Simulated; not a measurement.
All-electron atom: Ts I in [Rn] 5f14 6d9.75 7s2 7p5.25 (fractional occupations, a model configuration).

Method: scalar-relativistic Kohn-Sham, exchange-only LDA, spin-polarised, spherical densities, finite nucleus; open shells are filled with parallel spins first (spin-orbit coupling, left out, can overturn this in heavy ions); Fermi nuclear charge, rms radius 6.13 fm (estimated from 0.836 A^(1/3) + 0.57 fm); computed with a radial shooting solver on a logarithmic mesh with Libxc functionals.

Energy parts (hartree):
part                    energy
total              -52850.2026
kinetic             73015.5214
electron-nucleus  -143613.7521
Hartree             18453.5258
exchange             -705.4976

Orbitals (lengths in bohr, moments of r in powers of bohr; <r^-3> diverges for s and p1/2; r(max) is where P^2 peaks; r(90%) holds 90 % of the orbital's charge):
orbital  occ.  eigenvalue (hartree)  r(90%)  <r^-3>      <r^2>    r(max)
1s up       1             -7978.828  0.0173       -  0.0001194  0.004623
1s down     1             -7978.828  0.0173       -  0.0001194  0.004623
2s up       1             -1662.480  0.0601       -   0.001725   0.03129
2s down     1             -1662.479  0.0601       -   0.001725   0.03129
2p up       3             -1205.919  0.0647  144400   0.001901   0.02997
2p down     3             -1205.918  0.0647  144400   0.001901   0.02997
3s up       1             -450.8246   0.147       -    0.01136   0.09156
3s down     1             -450.8241   0.147       -    0.01136   0.09156
3p up       3             -329.8256   0.166   38760    0.01423    0.1018
3p down     3             -329.8251   0.166   38760    0.01423    0.1018
3d up       5             -263.1681   0.159    3163    0.01228   0.08482
3d down     5             -263.1675   0.159    3163    0.01228   0.08482
4s up       1             -132.0848   0.303       -    0.05064    0.2034
4s down     1             -132.0841   0.303       -    0.05064    0.2034
4p up       3             -93.01692   0.348   11470    0.06637    0.2320
4p down     3             -93.01618   0.348   11470    0.06637    0.2320
4d up       5             -67.73264   0.367   888.3    0.07179    0.2352
4d down     5             -67.73182   0.367   888.3    0.07179    0.2352
4f up       7             -45.14446   0.358   208.5    0.06412    0.1972
4f down     7             -45.14368   0.358   208.5    0.06412    0.1972
5s up       1             -36.18197   0.582       -     0.1917    0.4029
5s down     1             -36.18050   0.582       -     0.1917    0.4029
5p up       3             -22.97938   0.686    3411     0.2642    0.4683
5p down     3             -22.97791   0.686    3411     0.2642    0.4683
5d up       5             -13.59457   0.781   236.8     0.3349    0.5138
5d down     5             -13.59287   0.781   236.8     0.3349    0.5138
5f up       7              -5.13874   0.931   43.15     0.4512    0.5558
5f down     7              -5.13630   0.931   43.16     0.4510    0.5558
6s up       1              -7.57872    1.15       -     0.7500    0.7830
6s down     1              -7.57404    1.15       -     0.7497    0.7829
6p up       3              -3.78669    1.45   776.1      1.169    0.9534
6p down     3              -3.77950    1.44   777.0      1.168    0.9532
6d up       5              -1.13828    1.97   37.69      2.059     1.179
6d down  4.75              -1.12755    1.96   37.84      2.051     1.178
7s up       1              -0.89304    2.66       -      3.889     1.671
7s down     1              -0.87685    2.66       -      3.874     1.668
7p up       3              -0.21063    4.24   80.13      9.268     2.360
7p down  2.25              -0.19205    4.29   79.38      9.459     2.358

The highest occupied level is 7p down at -5.226 eV. The spin density at the nucleus is -53.61 e/bohr^3 (1s -2.05, 2s -0.99, 3s 1.00, 4s 0.64, 5s -0.46, 6s -17.73, 7s -34.01). The density falls to 0.001 e/bohr^3 at r = 4.89 bohr.

The calculation behind this needed 0.48 s of wall time on one thread (processor not recorded).
